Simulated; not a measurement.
All-electron atom: Db4+ in [Rn] 5f14 6d1. Calculated with a radial shooting solver on a logarithmic mesh with Libxc functionals: Dirac Kohn-Sham, LDA (Slater exchange, Perdew-Wang correlation), spin-unpolarised, spherical densities, point nucleus; open shells fill j = l - 1/2 first.

Unscreened Slater integrals over Kohn-Sham orbitals (hartree). Large and small components are both included. Empty in this configuration: 6d5/2.

integral,value
"F0(6d3/2,6d3/2)",0.47349
"F2(6d3/2,6d3/2)",0.25688
"F0(6d3/2,5f7/2)",0.58033
"F2(6d3/2,5f7/2)",0.18816
"G3(6d3/2,5f7/2)",0.071786
"G5(6d3/2,5f7/2)",0.055579
"F0(6d3/2,5f5/2)",0.58250
"F2(6d3/2,5f5/2)",0.18356
"G1(6d3/2,5f5/2)",0.081474
"G3(6d3/2,5f5/2)",0.066882
"F0(6d3/2,6p3/2)",0.52916
"F2(6d3/2,6p3/2)",0.27167
"G1(6d3/2,6p3/2)",0.32349
"G3(6d3/2,6p3/2)",0.20328
"F0(6d3/2,6d5/2)",0.46258
"F2(6d3/2,6d5/2)",0.25075
"G2(6d3/2,6d5/2)",0.24990
"G4(6d3/2,6d5/2)",0.16854
"F0(5f7/2,5f7/2)",0.99935
"F2(5f7/2,5f7/2)",0.50054
"F4(5f7/2,5f7/2)",0.32936
"F6(5f7/2,5f7/2)",0.24293
"F0(5f7/2,5f5/2)",1.0129
"F2(5f7/2,5f5/2)",0.50733
"F4(5f7/2,5f5/2)",0.33398
"G2(5f7/2,5f5/2)",0.50620
"G4(5f7/2,5f5/2)",0.33336
"G6(5f7/2,5f5/2)",0.24598
"F0(5f7/2,6p3/2)",0.72233
"F2(5f7/2,6p3/2)",0.29460
"G2(5f7/2,6p3/2)",0.16032
"G4(5f7/2,6p3/2)",0.12329
"F0(5f7/2,6d5/2)",0.55746
"F2(5f7/2,6d5/2)",0.17204
"F4(5f7/2,6d5/2)",0.087719
"G1(5f7/2,6d5/2)",0.074128
"G3(5f7/2,6d5/2)",0.061448
"G5(5f7/2,6d5/2)",0.048011
"F0(5f5/2,5f5/2)",1.0270
"F2(5f5/2,5f5/2)",0.51490
"F4(5f5/2,5f5/2)",0.33925
"F0(5f5/2,6p3/2)",0.72665
"F2(5f5/2,6p3/2)",0.29011
"G2(5f5/2,6p3/2)",0.15085
"G4(5f5/2,6p3/2)",0.11712
"F0(5f5/2,6d5/2)",0.55938
"F2(5f5/2,6d5/2)",0.16762
"F4(5f5/2,6d5/2)",0.084193
"G1(5f5/2,6d5/2)",0.067432
"G3(5f5/2,6d5/2)",0.057109
"G5(5f5/2,6d5/2)",0.044936
"F0(6p3/2,6p3/2)",0.61977
"F2(6p3/2,6p3/2)",0.34075
"F0(6p3/2,6d5/2)",0.51267
"F2(6p3/2,6d5/2)",0.25682
"G1(6p3/2,6d5/2)",0.29347
"G3(6p3/2,6d5/2)",0.18498
"F0(6d5/2,6d5/2)",0.45263
"F2(6d5/2,6d5/2)",0.24620
"F4(6d5/2,6d5/2)",0.16606

Cost: the calculation behind this took 0.2 s on one thread (processor not recorded).
